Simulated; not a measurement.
Values are calculated unless marked as measured or tabulated.
Ti+, configuration [Ar] 3d2 4s1. Level of theory: scalar-relativistic Kohn-Sham, BP86, spin-unpolarised, spherical densities, finite nucleus; Fermi nuclear charge, rms radius 3.5921 fm (a radial shooting solver on a logarithmic mesh with Libxc functionals).

Local quantities along the radius. ELF = 1/(1 + alpha^2) is the electron localisation function; alpha = (tau - tau_W)/tau_unif compares the Pauli kinetic energy density with that of the uniform gas. tau is taken from the large components.

```
   r/bohr * ELF (the largest magnitude, 1, reaches the edge; | marks zero)
 0.002618 |                                                      *
    0.003 |                                                      *
 0.003437 |                                                      *
 0.003937 |                                                      *
 0.004547 |                                                      *
  0.00521 |                                                      *
 0.005969 |                                                      *
 0.006838 |                                                      *
 0.007834 |                                                      *
 0.008976 |                                                      *
  0.01028 |                                                      *
  0.01178 |                                                      *
   0.0135 |                                                      *
  0.01559 |                                                      *
  0.01786 |                                                      *
  0.02046 |                                                      *
  0.02344 |                                                      *
  0.02686 |                                                      *
  0.03077 |                                                      *
  0.03525 |                                                      *
  0.04039 |                                                     *
  0.04627 |                                                    *
  0.05344 |                                                  *
  0.06122 |                                              *
  0.07014 |                                      *
  0.08036 |                            *
  0.09207 |                   *
   0.1055 |              *
   0.1208 |              *
   0.1385 |                   *
   0.1586 |                           *
   0.1832 |                                    *
   0.2099 |                                          *
   0.2405 |                                             *
   0.2755 |                                             *
   0.3156 |                                            *
   0.3616 |                                     *
   0.4143 |                     *
   0.4746 |         *
   0.5438 |      *
    0.628 |            *
   0.7195 |                            *
   0.8243 |                                        *
   0.9444 |                                            *
    1.082 |                                            *
     1.24 |                                         *
     1.42 |                                  *
    1.627 |                      *
    1.864 |           *
    2.153 |     *
    2.466 |     *
    2.826 |       *
    3.237 |             *
    3.709 |                   *
    4.249 |                      *
    4.868 |                     *
    5.578 |                *
     6.39 |        *
     7.38 |  *
    8.455 |*
    9.687 *
```

On this mesh the ELF has minima near r = 0.11, 0.54, 2.5 bohr, which separate the shells, and maxima near 0.28 (0.85), 0.94 (0.82), 4.2 (0.42).

Run time: the calculation behind this took 0.09 s of wall time on one thread (processor not recorded).
